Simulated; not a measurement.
All-electron atom: Sn in [Kr] 4d10 5s1.75 5p2 6p0.25 (fractional occupations, a model configuration).

Calculated with a radial shooting solver on a logarithmic mesh with Libxc functionals: Dirac Kohn-Sham, exchange-only B88, spin-unpolarised, spherical densities, finite nucleus; open shells fill j = l - 1/2 first; Fermi nuclear charge, rms radius 4.6519 fm.

Energy parts (hartree):
total: -6176.86887
kinetic: 6506.28587
electron-nucleus: -14995.31582
Hartree: 2475.41093
exchange: -163.24984

Orbitals (lengths in bohr, moments of r in powers of bohr; r(max) is where P^2 peaks; r(90%) holds 90 % of the orbital's charge):
| orbital | occ. | eigenvalue (hartree) | <r> | <r^4> | r(max) | r(90%) |
|---|---|---|---|---|---|---|
| 1s1/2 | 2 | -1065.665 | 0.02905 | 3.406e-06 | 0.01877 | 0.0522 |
| 2s1/2 | 2 | -160.8405 | 0.1251 | 0.0005912 | 0.1062 | 0.194 |
| 2p1/2 | 2 | -150.2578 | 0.1058 | 0.0003810 | 0.08178 | 0.173 |
| 2p3/2 | 4 | -141.7779 | 0.1112 | 0.0004479 | 0.08630 | 0.181 |
| 3s1/2 | 2 | -31.03740 | 0.3392 | 0.02649 | 0.3078 | 0.499 |
| 3p1/2 | 2 | -26.73702 | 0.3299 | 0.02570 | 0.2941 | 0.497 |
| 3p3/2 | 4 | -25.18892 | 0.3412 | 0.02918 | 0.3044 | 0.513 |
| 3d3/2 | 4 | -17.58239 | 0.3125 | 0.02494 | 0.2493 | 0.493 |
| 3d5/2 | 6 | -17.26278 | 0.3161 | 0.02595 | 0.2522 | 0.498 |
| 4s1/2 | 2 | -4.92479 | 0.8184 | 0.8582 | 0.7457 | 1.19 |
| 4p1/2 | 2 | -3.49475 | 0.8656 | 1.141 | 0.7716 | 1.27 |
| 4p3/2 | 4 | -3.21565 | 0.8955 | 1.311 | 0.7962 | 1.32 |
| 4d3/2 | 4 | -0.98127 | 1.092 | 3.769 | 0.8812 | 1.70 |
| 4d5/2 | 6 | -0.94297 | 1.107 | 4.000 | 0.8908 | 1.73 |
| 5s1/2 | 1.75 | -0.40202 | 2.386 | 68.50 | 2.008 | 3.55 |
| 5p1/2 | 2 | -0.15919 | 3.117 | 235.1 | 2.463 | 4.81 |
| 5p3/2 | 0 | -0.14236 | 3.275 | 289.4 | 2.578 | 5.06 |
| 6p1/2 | 0.25 | -0.01185 | 15.36 | 121200 | 12.99 | 23.2 |
| 6p3/2 | 0 | -0.01142 | 15.79 | 133500 | 13.36 | 23.8 |

The highest occupied level is 6p1/2 at -0.323 eV. The configuration is held as typed, so some empty levels lie below it. The density falls to 0.001 e/bohr^3 at r = 4.64 bohr.

The run behind this took 0.13 s (wall time) on one thread (processor not recorded).
